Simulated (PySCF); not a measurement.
Species: trimethyl phosphate, C3H9O4P.
Atom-mapped SMILES: `[CH3:1][O:2][P:3](=[O:4])([O:5][CH3:6])[O:7][CH3:8]` (hydrogens: H9, H10, H11 on C1; H12, H13, H14 on C6; H15, H16, H17 on C8)

All values: CAM-B3LYP/def2-SVPD (PySCF, non-relativistic), on one gas-phase PBE0-D3(BJ)/def2-SVP geometry that isn't relaxed in the solvent. The solvent is an IEF-PCM continuum (Bondi radii, 1.10 Å for H, scaled by 1.2). Specific hydrogen bonds and non-electrostatic terms are outside this model.

Gas phase at CAM-B3LYP/def2-SVPD: HOMO -9.98 eV, LUMO 1.11 eV, dipole 1.07 D.

Q: What does the continuum do to the energy, the frontier levels and the dipole at CAM-B3LYP/def2-SVPD in chloroform and methanol?

A: 
```tsv
solvent	ε	E(solvent) − E(gas) (kcal/mol)	polarisation term (kcal/mol)	distortion of the solute (kcal/mol)	HOMO (eV)	LUMO (eV)	dipole (D)
chloroform	4.711	-5.98	-6.56	0.58	-10.20	1.10	1.29
methanol	32.61	-8.07	-9.15	1.08	-10.29	1.06	1.36
```

Polarisation term: ½ Σ q·V over the induced surface charges. Distortion: the rise of the solute's own energy as its density leaves the gas-phase optimum. From chloroform to methanol the lowering changes by a factor 1.35, Onsager's factor (ε − 1)/(2ε + 1) by 1.34 and ε itself by 6.9.

Q: Which radius a makes the point-dipole formula ΔE = −[(ε − 1)/(2ε + 1)]·μ²/a³ give the value in methanol, with the gas-phase dipole?

A: μ = 0.419 au and |ΔE| = 0.01286 Eh give a = 0.99 Å; the farthest nucleus lies 3.48 Å from the centroid of the nuclei, so such a sphere wouldn't even hold the nuclei. The formula assumes a rigid point dipole at the centre of a sphere.

Q: How does the static polarisability (CAM-B3LYP/def2-SVPD, frozen core, with the continuum's full static response) change?

A: 
```csv
medium,isotropic (au),principal values (au),⟨r²⟩ of the electrons (bohr²)
gas,73.2,"64.0, 77.7, 77.9",1141.6
chloroform,86.9,"79.3, 90.5, 90.8",1140.0
methanol,93.2,"87.3, 96.1, 96.3",1139.4
```

The isotropic value in methanol is 1.27 times the gas-phase one; no cavity-field correction is applied. ⟨r²⟩ is taken about the centre of nuclear charge.

On one thread, Arm Neoverse V1, shared host, this took 1.7 min wall. This is the whole response run at CAM-B3LYP/def2-SVPD in methanol, SCF included.

The values belong to the conformer `[CH3:1][O:2][P:3](=[O:4])([O:5][CH3:6])[O:7][CH3:8]`: C1–O2–P3–O4 -43°, O2–P3–O5–C6 82°, O2–P3–O7–C8 -171°.
